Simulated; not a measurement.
Q: All-electron atom: Pu LVII in [Kr] 4d2. Method: non-relativistic Kohn-Sham, LDA (Slater exchange, Perdew-Wang correlation), spin-unpolarised, spherical densities, point nucleus; relativity is left out, which matters for an element this heavy; computed with a radial shooting solver on a logarithmic mesh with Libxc functionals. Some entries of the table are withheld. Estimate them.

orbital  occ.  eigenvalue (eV)  <r> (bohr)  <r^2> (bohr^2)
1s          2        -108061.9     0.01609       0.0003459
2s          2        -21351.60         (1)        0.005288
2p          6              (2)     0.05665        0.003879
3s          2        -7561.686      0.1644         0.03072
3p          6        -7292.004      0.1556         0.02790
3d         10        -6797.176         (3)         0.02093
4s          2        -3694.337      0.3186             (4)
4p          6        -3570.672      0.3133          0.1109
4d          2        -3351.628      0.2992          0.1022
5s          0        -2185.965      0.5288          0.3123
5p          0        -2123.991      0.5275          0.3121

A: 
(1) 2s <r> (bohr): 0.06721
(2) 2p eigenvalue (eV): -20781.18
(3) 3d <r> (bohr): 0.1345
(4) 4s <r^2> (bohr^2): 0.1139

Timing: the run behind this took 0.08 s of wall time on one thread (processor not recorded).
